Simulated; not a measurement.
Nudged elastic band run: Cl$_{5}$H$_{3}$OW

Input:

```yaml
crystal:
  periodic: [false, false, false]
  atoms:
    - { symbol: W, position_ang: [-0.305626, -0.332594, -0.336625] }
    - { symbol: Cl, position_ang: [-0.370012, -0.265384, 1.970099] }
    - { symbol: Cl, position_ang: [2.013624, -0.370543, -0.219749] }
    - { symbol: Cl, position_ang: [-0.311672, 2.006298, -0.284794] }
    - { symbol: Cl, position_ang: [-2.623347, -0.367917, -0.372639] }
    - { symbol: Cl, position_ang: [-0.308986, -2.639844, -0.358306] }
    - { symbol: O, position_ang: [-0.227662, -0.190489, -2.132914] }
    - { symbol: H, position_ang: [-0.140867, 0.236064, -2.976038] }
    - { symbol: H, position_ang: [2.710147, 2.720101, 2.405009] }
    - { symbol: H, position_ang: [2.533701, 2.540106, 3.108056] }
basis:
  gaussian: { orbitals: def2-SVP }
hamiltonian:
  xc: hf
neb:
  order_check: false
  images: 5
  f_tol: 0.05
  max_iterations: 60
  final_atoms:
    - { symbol: W, position_ang: [-0.19558104, -1.21932592, -0.85306832] }
    - { symbol: Cl, position_ang: [1.06219961, 1.70390382, 2.97791545] }
    - { symbol: Cl, position_ang: [1.71856713, -1.18239998, 0.48766418] }
    - { symbol: Cl, position_ang: [0.65619584, 3.25078723, -0.60322576] }
    - { symbol: Cl, position_ang: [-1.5698214, -0.55084296, 0.90014498] }
    - { symbol: Cl, position_ang: [-0.70624893, -3.38309276, -1.37813675] }
    - { symbol: O, position_ang: [0.00127146, 0.20659968, -1.96838158] }
    - { symbol: H, position_ang: [0.19085438, 1.13119092, -1.81292871] }
    - { symbol: H, position_ang: [0.79192364, 2.83988325, 0.60051042] }
    - { symbol: H, position_ang: [1.01993932, 0.53909472, 2.45160509] }
  initial_path:
    images:
      - { positions_ang: [[-0.305626, -0.332594, -0.336625], [-0.370012, -0.265384, 1.970099], [2.013624, -0.370543, -0.219749], [-0.311672, 2.006298, -0.284794], [-2.623347, -0.367917, -0.372639], [-0.308986, -2.639844, -0.358306], [-0.227662, -0.190489, -2.132914], [-0.140867, 0.236064, -2.976038], [2.710147, 2.720101, 2.405009], [2.533701, 2.540106, 3.108056]] }
      - { positions_ang: [[-0.20393634, -0.22181138, -0.22336704], [-0.2434153, -0.17145386, 2.22775893], [2.13889109, -0.24774197, -0.1484509], [-0.20735401, 2.13410166, -0.19365719], [-2.54574444, -0.24472879, -0.24437518], [-0.20678934, -2.55662975, -0.23297689], [-0.15439953, -0.13100488, -2.06754316], [0.07917523, 0.41666984, -2.74425846], [2.25023131, 2.27521648, 1.81224696], [2.06264132, 2.08318065, 2.61672193]] }
      - { positions_ang: [[-0.10224668, -0.11102876, -0.11010908], [-0.1168186, -0.07752372, 2.48541886], [2.26415818, -0.12494093, -0.0771528], [-0.10303602, 2.26190531, -0.10252037], [-2.46814187, -0.12154059, -0.11611135], [-0.10459267, -2.4734155, -0.10764778], [-0.08113706, -0.07152076, -2.00217232], [0.29921747, 0.59727568, -2.51247893], [1.79031563, 1.83033196, 1.21948493], [1.59158163, 1.62625531, 2.12538785]] }
      - { positions_ang: [[-0.00055702, -0.00024614, 0.00314888], [0.00977809, 0.01640642, 2.74307879], [2.38942527, -0.0021399, -0.0058547], [0.00128197, 2.38970897, -0.01138356], [-2.39053931, 0.00164762, 0.01215247], [-0.00239601, -2.39020125, 0.01768133], [-0.00787458, -0.01203664, -1.93680149], [0.5192597, 0.77788152, -2.28069939], [1.33039994, 1.38544744, 0.62672289], [1.12052195, 1.16932996, 1.63405378]] }
      - { positions_ang: [[-0.06556503, -0.40660607, -0.28225685], [0.36058527, 0.57890555, 2.82135768], [2.16580589, -0.39555993, 0.15865159], [0.21958659, 2.67673506, -0.20866429], [-2.11696668, -0.18251591, 0.30814998], [-0.23701365, -2.72116508, -0.44759137], [-0.0048259, 0.06084214, -1.94732818], [0.40979126, 0.89565132, -2.12477583], [1.15090784, 1.87025937, 0.6179854], [1.08699441, 0.95925155, 1.90657088]] }
      - { positions_ang: [[-0.13057304, -0.812966, -0.56766259], [0.71139244, 1.14140469, 2.89963656], [1.94218651, -0.78897995, 0.32315788], [0.43789122, 2.96376114, -0.40594502], [-1.84339404, -0.36667943, 0.60414748], [-0.47163129, -3.05212892, -0.91286406], [-0.00177722, 0.13372091, -1.95785488], [0.30032282, 1.01342112, -1.96885227], [0.97141574, 2.35507131, 0.60924791], [1.05346686, 0.74917314, 2.17908799]] }
      - { positions_ang: [[-0.19558104, -1.21932592, -0.85306832], [1.06219961, 1.70390382, 2.97791545], [1.71856713, -1.18239998, 0.48766418], [0.65619584, 3.25078723, -0.60322576], [-1.5698214, -0.55084296, 0.90014498], [-0.70624893, -3.38309276, -1.37813675], [0.00127146, 0.20659968, -1.96838158], [0.19085438, 1.13119092, -1.81292871], [0.79192364, 2.83988325, 0.60051042], [1.01993932, 0.53909472, 2.45160509]] }
```

Launched with:

```bash
$ dft run input.yaml --threads 4 --pin off --max-ram 5120MiB --backend cpu --events-out ev --progress --plain --runs-dir out
```

Output, in part (warnings, iteration lines):

```
NEB end point (image 0): max|allowed force component| = 1.953e-2 eV/Å (the criterion of neb.relax_end_points is 1.000e-2)
WARN: NEB end point (image 6): max|allowed force component| = 5.120e-2 eV/Å (the criterion of neb.relax_end_points is 1.000e-2). That is over neb.f_tol: it is no minimum, so the barrier can be far off. Relax it first
NEB iter   1: max|band force component| = 3.540e1 eV/Å  barrier→ = 6.0608 eV  barrier← = 7.4563 eV  Δτ_max = 0.2000 Å  (1459 SCF iters)
NEB iter   2: max|band force component| = 6.144e0 eV/Å  barrier→ = 3.3701 eV  barrier← = 4.7656 eV  Δτ_max = 0.2000 Å  (311 SCF iters)
NEB iter   3: max|band force component| = 3.462e0 eV/Å  barrier→ = 2.9332 eV  barrier← = 4.3287 eV  Δτ_max = 0.2000 Å  (310 SCF iters)
NEB iter   4: max|band force component| = 2.880e0 eV/Å  barrier→ = 2.8687 eV  barrier← = 4.2642 eV  Δτ_max = 0.1980 Å  (317 SCF iters)
NEB iter   5: max|band force component| = 3.422e0 eV/Å  barrier→ = 2.2629 eV  barrier← = 3.6584 eV  Δτ_max = 0.1019 Å  (313 SCF iters)
NEB iter   6: max|band force component| = 2.895e0 eV/Å  barrier→ = 1.8621 eV  barrier← = 3.2576 eV  Δτ_max = 0.1018 Å  (315 SCF iters)
NEB iter   7: max|band force component| = 1.633e0 eV/Å  barrier→ = 1.7549 eV  barrier← = 3.1504 eV  Δτ_max = 0.1981 Å  (310 SCF iters)
NEB iter   8: max|band force component| = 9.729e-1 eV/Å  barrier→ = 1.5450 eV  barrier← = 2.9405 eV  Δτ_max = 0.1984 Å  (305 SCF iters)
NEB iter   9: max|band force component| = 8.356e-1 eV/Å  barrier→ = 1.3388 eV  barrier← = 2.7343 eV  Δτ_max = 0.2000 Å  (292 SCF iters)
NEB iter  10: max|band force component| = 2.095e0 eV/Å  barrier→ = 1.2414 eV  barrier← = 2.6369 eV  Δτ_max = 0.0998 Å  (306 SCF iters)
NEB iter  11: max|band force component| = 1.387e0 eV/Å  barrier→ = 1.1299 eV  barrier← = 2.5254 eV  Δτ_max = 0.0995 Å  (301 SCF iters)
NEB iter  12: max|band force component| = 7.177e-1 eV/Å  barrier→ = 1.0068 eV  barrier← = 2.4023 eV  Δτ_max = 0.0996 Å  (292 SCF iters)
NEB iter  13: max|band force component| = 7.254e-1 eV/Å  barrier→ = 0.8935 eV  barrier← = 2.2890 eV  Δτ_max = 0.1987 Å  (288 SCF iters)
NEB iter  14: max|band force component| = 4.783e-1 eV/Å  barrier→ = 0.7584 eV  barrier← = 2.1539 eV  CI = image 2  Δτ_max = 0.2000 Å  (292 SCF iters)
NEB iter  15: max|band force component| = 5.845e-1 eV/Å  barrier→ = 0.9329 eV  barrier← = 2.3284 eV  CI = image 2  Δτ_max = 0.1012 Å  (285 SCF iters)
NEB iter  16: max|band force component| = 7.353e-1 eV/Å  barrier→ = 1.0444 eV  barrier← = 2.4399 eV  CI = image 2  Δτ_max = 0.0996 Å  (287 SCF iters)
NEB iter  17: max|band force component| = 1.221e0 eV/Å  barrier→ = 1.0618 eV  barrier← = 2.4573 eV  CI = image 2  Δτ_max = 0.1911 Å  (292 SCF iters)
NEB iter  18: max|band force component| = 1.396e0 eV/Å  barrier→ = 1.2074 eV  barrier← = 2.6029 eV  CI = image 2  Δτ_max = 0.1973 Å  (298 SCF iters)
NEB iter  19: max|band force component| = 3.170e0 eV/Å  barrier→ = 1.6710 eV  barrier← = 3.0665 eV  CI = image 2  Δτ_max = 0.0994 Å  (299 SCF iters)
NEB iter  20: max|band force component| = 4.792e0 eV/Å  barrier→ = 2.3875 eV  barrier← = 3.7830 eV  CI = image 2  Δτ_max = 0.1924 Å  (298 SCF iters)
NEB iter  21: max|band force component| = 5.709e0 eV/Å  barrier→ = 3.7293 eV  barrier← = 5.1248 eV  CI = image 2  Δτ_max = 0.1791 Å  (303 SCF iters)
NEB iter  22: max|band force component| = 5.475e0 eV/Å  barrier→ = 4.8805 eV  barrier← = 6.2760 eV  CI = image 2  Δτ_max = 0.1208 Å  (299 SCF iters)
NEB iter  23: max|band force component| = 5.096e0 eV/Å  barrier→ = 5.5070 eV  barrier← = 6.9025 eV  CI = image 2  Δτ_max = 0.2000 Å  (306 SCF iters)
NEB iter  24: max|band force component| = 5.906e0 eV/Å  barrier→ = 7.2434 eV  barrier← = 8.6389 eV  CI = image 2  Δτ_max = 0.1977 Å  (346 SCF iters)
NEB iter  25: max|band force component| = 6.447e0 eV/Å  barrier→ = 7.7980 eV  barrier← = 9.1935 eV  CI = image 2  Δτ_max = 0.2000 Å  (342 SCF iters)
NEB iter  26: max|band force component| = 6.605e0 eV/Å  barrier→ = 7.5979 eV  barrier← = 8.9934 eV  CI = image 2  Δτ_max = 0.2000 Å  (331 SCF iters)
NEB iter  27: max|band force component| = 6.403e0 eV/Å  barrier→ = 7.0348 eV  barrier← = 8.4303 eV  CI = image 2  Δτ_max = 0.2000 Å  (331 SCF iters)
NEB iter  28: max|band force component| = 5.868e0 eV/Å  barrier→ = 6.3485 eV  barrier← = 7.7440 eV  CI = image 2  Δτ_max = 0.2000 Å  (327 SCF iters)
NEB iter  29: max|band force component| = 5.825e0 eV/Å  barrier→ = 5.4013 eV  barrier← = 6.7968 eV  CI = image 2  Δτ_max = 0.1873 Å  (339 SCF iters)
NEB iter  30: max|band force component| = 4.651e0 eV/Å  barrier→ = 3.5724 eV  barrier← = 4.9679 eV  CI = image 2  Δτ_max = 0.1924 Å  (335 SCF iters)
NEB iter  31: max|band force component| = 4.704e0 eV/Å  barrier→ = 2.3923 eV  barrier← = 3.7878 eV  CI = image 2  Δτ_max = 0.1942 Å  (324 SCF iters)
NEB iter  32: max|band force component| = 3.346e0 eV/Å  barrier→ = 1.3518 eV  barrier← = 2.7473 eV  CI = image 2  Δτ_max = 0.2000 Å  (313 SCF iters)
NEB iter  33: max|band force component| = 3.543e0 eV/Å  barrier→ = 1.0081 eV  barrier← = 2.4036 eV  CI = image 2  Δτ_max = 0.2000 Å  (324 SCF iters)
NEB iter  34: max|band force component| = 3.270e0 eV/Å  barrier→ = 0.5517 eV  barrier← = 1.9472 eV  CI = image 2  Δτ_max = 0.2000 Å  (328 SCF iters)
NEB iter  35: max|band force component| = 3.097e0 eV/Å  barrier→ = 0.3973 eV  barrier← = 1.7928 eV  CI = image 2  Δτ_max = 0.1995 Å  (322 SCF iters)
NEB iter  36: max|band force component| = 6.361e0 eV/Å  barrier→ = 0.2755 eV  barrier← = 1.6710 eV  CI = image 3  Δτ_max = 0.1979 Å  (328 SCF iters)
NEB iter  37: max|band force component| = 1.651e0 eV/Å  barrier→ = 0.2043 eV  barrier← = 1.5998 eV  CI = image 2  Δτ_max = 0.2000 Å  (323 SCF iters)
NEB iter  38: max|band force component| = 5.814e0 eV/Å  barrier→ = 0.3571 eV  barrier← = 1.7526 eV  CI = image 3  Δτ_max = 0.1995 Å  (326 SCF iters)
NEB iter  39: max|band force component| = 4.241e0 eV/Å  barrier→ = 0.4055 eV  barrier← = 1.8010 eV  CI = image 3  Δτ_max = 0.2000 Å  (339 SCF iters)
NEB iter  40: max|band force component| = 3.336e0 eV/Å  barrier→ = 0.8392 eV  barrier← = 2.2347 eV  CI = image 3  Δτ_max = 0.2000 Å  (338 SCF iters)
NEB iter  41: max|band force component| = 1.819e0 eV/Å  barrier→ = 0.6497 eV  barrier← = 2.0452 eV  CI = image 3  Δτ_max = 0.2000 Å  (350 SCF iters)
NEB iter  42: max|band force component| = 2.025e0 eV/Å  barrier→ = 0.6158 eV  barrier← = 2.0113 eV  CI = image 3  Δτ_max = 0.2000 Å  (338 SCF iters)
NEB iter  43: max|band force component| = 1.740e0 eV/Å  barrier→ = 0.5423 eV  barrier← = 1.9378 eV  CI = image 3  Δτ_max = 0.2000 Å  (350 SCF iters)
NEB iter  44: max|band force component| = 2.056e0 eV/Å  barrier→ = 0.4684 eV  barrier← = 1.8639 eV  CI = image 3  Δτ_max = 0.1972 Å  (367 SCF iters)
NEB iter  45: max|band force component| = 1.615e0 eV/Å  barrier→ = 0.2983 eV  barrier← = 1.6938 eV  CI = image 3  Δτ_max = 0.1999 Å  (361 SCF iters)
NEB iter  46: max|band force component| = 1.159e0 eV/Å  barrier→ = 0.2212 eV  barrier← = 1.6167 eV  CI = image 3  Δτ_max = 0.1987 Å  (364 SCF iters)
NEB iter  47: max|band force component| = 1.522e0 eV/Å  barrier→ = 0.2028 eV  barrier← = 1.5984 eV  CI = image 3  Δτ_max = 0.1001 Å  (363 SCF iters)
NEB iter  48: max|band force component| = 1.184e0 eV/Å  barrier→ = 0.1274 eV  barrier← = 1.5229 eV  CI = image 3  Δτ_max = 0.1023 Å  (370 SCF iters)
NEB iter  49: max|band force component| = 1.043e0 eV/Å  barrier→ = 0.0423 eV  barrier← = 1.4378 eV  CI = image 3  Δτ_max = 0.1000 Å  (364 SCF iters)
NEB iter  50: max|band force component| = 4.730e0 eV/Å  barrier→ = -0.0003 eV  barrier← = 1.3952 eV  CI = image 1  Δτ_max = 0.1004 Å  (360 SCF iters)
NEB iter  51: max|band force component| = 4.319e0 eV/Å  barrier→ = -0.0007 eV  barrier← = 1.3948 eV  CI = image 1  Δτ_max = 0.1972 Å  (366 SCF iters)
NEB iter  52: max|band force component| = 4.979e0 eV/Å  barrier→ = -0.0008 eV  barrier← = 1.3947 eV  CI = image 1  Δτ_max = 0.2000 Å  (365 SCF iters)
NEB iter  53: max|band force component| = 5.290e0 eV/Å  barrier→ = -0.0012 eV  barrier← = 1.3943 eV  CI = image 1  Δτ_max = 0.1978 Å  (364 SCF iters)
NEB iter  54: max|band force component| = 5.113e0 eV/Å  barrier→ = -0.0014 eV  barrier← = 1.3941 eV  CI = image 1  Δτ_max = 0.1968 Å  (367 SCF iters)
NEB iter  55: max|band force component| = 4.716e0 eV/Å  barrier→ = -0.0015 eV  barrier← = 1.3940 eV  CI = image 1  Δτ_max = 0.1952 Å  (356 SCF iters)
NEB iter  56: max|band force component| = 5.032e0 eV/Å  barrier→ = -0.0017 eV  barrier← = 1.3938 eV  CI = image 1  Δτ_max = 0.2000 Å  (350 SCF iters)
NEB iter  57: max|band force component| = 5.202e0 eV/Å  barrier→ = -0.0019 eV  barrier← = 1.3936 eV  CI = image 1  Δτ_max = 0.1953 Å  (356 SCF iters)
NEB iter  58: max|band force component| = 5.585e0 eV/Å  barrier→ = -0.0021 eV  barrier← = 1.3934 eV  CI = image 1  Δτ_max = 0.2000 Å  (359 SCF iters)
NEB iter  59: max|band force component| = 5.746e0 eV/Å  barrier→ = -0.0016 eV  barrier← = 1.3939 eV  CI = image 1  Δτ_max = 0.2000 Å  (364 SCF iters)
NEB iter  60: max|band force component| = 5.662e0 eV/Å  barrier→ = -0.0018 eV  barrier← = 1.3937 eV  CI = image 1  Δτ_max = 0.2000 Å  (374 SCF iters)
Error: NEB band did not converge after 60 iterations: max|band force component| = 5.66e0 eV/Å (threshold 5.0e-2); raise `neb.max_iterations` in a new run, which can start from the last band evaluated (`neb.initial_path`, with `crystal.atoms` and `neb.final_atoms` set to its first and last images), …
```

It did not converge within its limit. The band didn't meet its force threshold, so its energies are provisional: the largest band force was still 5.66 eV/Å, and over the last iterations the top stayed at 0.00 eV. Neighbouring images lie up to 4.4 Å apart, so the band is torn or far too coarse. The end points aren't both relaxed to the band's threshold either. The orbitals stay closed-shell, which can raise the energy where a bond breaks towards radicals; this wasn't checked here.

Final band (atoms are numbered from 1 in the order of the input):

| image | path coordinate (Å) | energy (eV) | W1–Cl2 (Å) | W1–Cl4 (Å) | H9–H10 (Å) |
| --- | --- | --- | --- | --- | --- |
| 0 | 0.00 | 0.000 | 2.31 | 2.34 | 0.75 |
| 1 | 4.36 | -0.002 | 2.31 | 2.35 | 0.75 |
| 2 | 8.72 | -0.306 | 4.33 | 5.16 | 2.26 |
| 3 | 12.78 | -0.167 | 4.85 | 3.87 | 3.39 |
| 4 | 14.34 | -1.208 | 4.63 | 4.13 | 3.37 |
| 5 | 15.91 | -1.325 | 4.98 | 4.31 | 3.01 |
| 6 | 17.48 | -1.396 | 4.98 | 4.56 | 2.96 |

Run time: 17 min on 4 threads of Arm Neoverse V1 (shared host), peak memory 0.59 GiB.
